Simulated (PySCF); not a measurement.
## Broadened absorption spectrum of C4H8SSi2

Species: C4H8SSi2.
SMILES: `C#C[SiH2]/C=C\S[SiH3]`

Method used: TDDFT CAM-B3LYP/def2-SVPD, vertical, gas phase, core orbitals frozen in the response in PySCF 2.14.0, density-fitted response routines. The structure is a single GFN2-xTB conformer in the gas phase; no vibrational or solvent corrections. Torsions of this conformer, `[CH:1]#[C:2][SiH2:3]/[CH:4]=[CH:5]\[S:6][SiH3:7]`: C2–Si3–C4–C5 180°, C4–C5–S6–Si7 180°.

Each state is given a Gaussian of 0.25 eV full width at half maximum, with ε(max) = 2.175×10⁸ f / Δν̃ (Δν̃ the width in cm⁻¹). The cross-section is σ = 3.8235×10⁻²¹ ε cm², given in Mb (10⁻¹⁸ cm²). The width is an assumption, not a result. The curve ends short of the highest state used, and states not computed would add to its high-energy end.

(E (eV), σ (Mb)): (4.94, 0.00), (4.97, 0.01), (5.00, 0.04), (5.02, 0.08), (5.05, 0.22), (5.08, 0.58), (5.10, 1.06), (5.13, 2.45), (5.16, 5.24), (5.18, 8.35), (5.21, 15.74), (5.24, 27.42), (5.26, 38.02), (5.29, 58.13), (5.32, 82.12), (5.34, 98.95), (5.37, 122.48), (5.40, 140.03), (5.42, 146.49), (5.45, 146.67), (5.48, 135.60), (5.50, 123.12), (5.53, 99.67), (5.56, 74.50), (5.58, 58.70), (5.61, 38.43), (5.64, 23.26), (5.66, 15.95), (5.69, 8.57), (5.72, 4.42), (5.74, 2.88), (5.77, 1.76), (5.80, 1.46), (5.82, 1.50), (5.85, 1.72), (5.88, 1.97), (5.90, 2.09), (5.93, 2.16), (5.96, 2.06), (5.98, 1.91), (6.01, 1.60), (6.04, 1.23), (6.06, 1.00), (6.09, 0.68)

(1) Locate the maxima and give the states behind the curve.

(2) On this curve, what absorbance would a 10⁻⁵ mol/L sample give at 222 nm over a 1 cm path?

(3) Coming from long wavelengths, where does ε first pass 100 L mol⁻¹ cm⁻¹?

(4) Does any computed singlet lie in the visible range?

Answers

(1) 228 nm (5.44 eV), ε about 39000, made up of S2 (100%); 209 nm (5.93 eV), ε about 560, made up of S3 (100%) (ε in L mol⁻¹ cm⁻¹; maxima over ε = 5, shares over 10%). The states used: S1 5.32 eV (f 0.0013); S2 5.44 eV (f 0.358); S3 5.93 eV (f 0.0052); S4 6.14 eV (f 0.0000); S5 6.39 eV (f 0.0007); S6 6.41 eV (f 0.0013); S7 6.52 eV (f 0.0006); S8 6.69 eV (f 0.0040).

(2) 222 nm is 5.585 eV, where ε is about 14000 L mol⁻¹ cm⁻¹, so A = ε c l ≈ 0.14 (Beer–Lambert, with the gas-phase spectrum and the assumed width).

(3) At about 245 nm (5.07 eV), 0.25 eV below S1.

(4) No computed singlet lies in the visible range (380 to 750 nm); the lowest, at 233 nm, stands 2.06 eV above its violet end (3.26 eV).

Time: 91 s wall; peak memory 0.98 GiB. Hardware: an Arm Neoverse V1 with one thread, shared host.
